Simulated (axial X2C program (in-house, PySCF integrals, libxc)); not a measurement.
## Spin–orbit effects down a group: molecules with O (ions), HF

All values come from calculations with an in-house all-electron X2C program for linear molecules (integrals from PySCF), spin-free (one-electron X2C) or two-component (2c: spin–orbit coupling with atomic mean-field Coulomb and Gaunt terms, which also bring small scalar terms), in Dyall basis sets with cores contracted in-house; open shells are unrestricted.

Basis sets: At dyall-acv3z, F dyall-av3z, I dyall-acv3z, O dyall-av3z.

| molecule | spin-free state | Re (Å) | ωe (cm⁻¹) | De (eV) | 2c state | Re 2c (Å) | ωe 2c (cm⁻¹) | De 2c (eV) |
| --- | --- | --- | --- | --- | --- | --- | --- | --- |
| OF⁻ | M_S = 0, Λ = 0 | 1.476 | 814.6 | -1.15 | Ω = 0 | 1.476 | 814.5 | -1.15 |
| IO⁻ | M_S = 0, Λ = 0 | 1.905 | 605.9 | -1.21 | Ω = 0 | 1.907 | 604.0 | -1.20 |
| AtO⁻ | M_S = 0, Λ = 0 | 2.012 | 545.6 | -1.41 | Ω = 0 | 2.028 | 525.7 | -1.36 |

(1) Work out the shifts from the spin-free to the two-component result.

Fragments in 2c: F- + O, I- + O, At- + O. Each entry is the lowest single determinant of a limited PBE0 search at one distance. De goes to single-determinant-based atoms at the same level (for ions the charge split of lowest energy) and is withheld (n/a) where an atom does not fit its ground term or J level. Main or longest-lived isotopes. Some light 2c atoms are not at their ground J level, so De misses part of their lowering (0.04 eV or less).

Answers

(1) 

| molecule | 2c state | ΔRe (Å) | Δωe (cm⁻¹) | ΔDe (eV) |
| --- | --- | --- | --- | --- |
| OF⁻ | Ω = 0 | 0.000 | -0.1 | 0.00 |
| IO⁻ | Ω = 0 | 0.002 | -1.9 | 0.01 |
| AtO⁻ | Ω = 0 | 0.016 | -19.9 | 0.05 |

Shifts of one unit in the last digit are rounding.

Run times: 6 timed runs behind this (inputs of 2 atoms) took 0.6 to 6.6 s of wall time each (median 3.1 s), on one thread of Arm Neoverse V1 (where recorded). Some hosts were shared with other jobs.
